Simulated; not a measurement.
Reactions of `N[SiH2]N[SiH](N)F`.

Calculated with an electronic-structure code (gas phase, PBE0-D4/def2-TZVP geometries, no zero-point term in ΔE). CCSD(T)/CBS adds triple-zeta CCSD(T) − MP2 to the extrapolated MP2 energy (def2 sets, frozen cores). This one scheme is used for every species. Functionals use def2-TZVPP. B3LYP here is the variant with VWN-RPA as its local correlation; programs differ in this. Elements past krypton have def2 core potentials. For Ga, Sb, Sn outer-core shells are correlated without core-valence functions, which leaves a few kJ/mol of doubt a bond. Scalar relativity is left out up to krypton. One conformer a species, not always the lowest.

```tsv
reaction	B3LYP-D4 (kcal/mol)	PBE0-D4 (kcal/mol)	CCSD(T)/CBS(def2) (kcal/mol)
`N[SiH2]N[SiH](N)F` + `[OH][SbH2]` → `N[SiH](F)[O][SbH2]` + `N[SiH2]N`	-11.9	-10.8	-12.1
`N[SiH2]N[SiH](N)F` + `[OH][SnH3]` → `N[SiH](F)[O][SnH3]` + `N[SiH2]N`	-13.1	-12.3	-14.1
`N[SiH2]N[SiH](N)F` + `[GaH3]` → `N[SiH2][GaH2]` + `N[SiH](N)F`	15.4	13.2	15.0
`N[SiH2]N[SiH](N)F` + `C=N` → `N=C[SiH](N)F` + `N[SiH2]N`	21.5	20.7	21.5
`N[SiH2]N[SiH](N)F` + `N=CO` → `N[SiH](F)/N=C/O` + `N[SiH2]N`	3.8	3.9	4.0
`N[SiH2]N[SiH](N)F` + `CC=N` → `N=C[SiH2]N` + `CN[SiH](N)F`	34.3	34.2	34.7
`N[SiH2]N[SiH](N)F` + `F[SiH2][SiH3]` → `N[SiH2][SiH](F)[SiH3]` + `N[SiH](N)F`	19.2	16.5	19.8
`N[SiH2]N[SiH](N)F` + `C#C[SiH2]F` → `N[Si@H](F)N[Si@H](N)F` + `C#C[SiH3]`	-7.7	-8.0	-7.5
`N[SiH2]N[SiH](N)F` + `N[Si](O)(Cl)Cl` → `N[SiH2]O[Si](N)(Cl)Cl` + `N[SiH](N)F`	-14.6	-13.1	-14.1
`N[SiH2]N[SiH](N)F` + `CC(C)=O` → `CC(=O)[SiH2]N` + `CN[SiH](N)F`	37.0	37.0	38.1
```

Largest T1 diagnostic: 0.014, for `[OH][SbH2]`.

Wall times of runs on species here (4 to 14 atoms): PBE0-D4/def2-TZVPP single point (25 runs), 0.75 to 6 s each on 2 to 4 threads, plus one NVIDIA H100 GPU for 3 of the runs; PBE0-D4/def2-TZVP vibrational analysis (17 runs), 11 s to 4.4 min each on 2 to 4 threads. They ran on various AMD EPYC, Arm Neoverse and Intel Xeon processors (where recorded). Some hosts and some GPUs were shared, so the times are rough. The program was a development build.
